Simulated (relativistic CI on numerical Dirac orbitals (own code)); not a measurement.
# What each ingredient does to the levels of Mc110+

Base calculation: Dirac-Coulomb-Breit CI, orbitals from a KLI potential per configuration, model QED (radiative potential, 1s self-energy scaled to tabulated hydrogen-like ionisation energies up to Z = 110 and extrapolated), unscaled Slater integrals.

Configuration list (outside the closed core 1s2): 2s2.2p, 2s.2p2, 2p3, 2s2.3s, 2s2.3p, 2s2.3d, 2p2.3s, 2s.2p.3s, 2p2.3p, 2s2.4s, 2p2.3d, 2s.2p.3p, 2s2.4p, 2s2.4d, 2s2.4f, 2s.2p.3d. Levels of other configurations are missing.

The lowest level and the first level of each name with at least 55 % of one term (blank where a level has no safe partner in the second run):

```csv
Level,Base (eV),Shift (eV)
2s2.2p 2P°_1/2,0.0,0.0
2s2.2p 2P°_3/2,13344.3,0.0
2s.2p2 4P_3/2,13622.6,-0.2
2s.2p2 2D_5/2,13652.8,-0.2
2s.2p2 2D_3/2,13817.0,-0.2
2s.2p2 2P_1/2,13824.3,-0.2
2s.2p2 4P_5/2,27013.0,-0.2
2s.2p2 2S_1/2,27230.7,-0.2
2s.2p2 2P_3/2,27234.5,-0.2
2p3 4S°_3/2,27535.2,-0.4
2p3 2D°_5/2,27543.4,-0.4
2p3 2P°_1/2,27670.0,-0.4
2s2.3s 2S_1/2,33682.1,+1.3
2s2.3p 2P°_1/2,33818.8,+1.3
```

At this charge energies of transitions that change n are usually good to better than 1 %, and those within a shell (Δn = 0) to a few per cent.

(1) One thing was changed in a second run, which moved the levels as shown. Which?
A. Breit term removed
B. configuration mixing switched off
C. non-relativistic limit
D. QED terms removed
E. only the first 3 configurations
F. P86 correlation estimate

## Answers

(1) F. P86 correlation estimate. A correlation estimate moves all levels of a configuration together before mixing; mixed levels move by a weighted share.

LS names give the leading component of a level, which can be under half, so a name can repeat, a term be missing and a line seem to break the LS rules.

Time and hardware: two timed runs behind this took 0.93 s of wall time each, on one thread (processor not recorded).
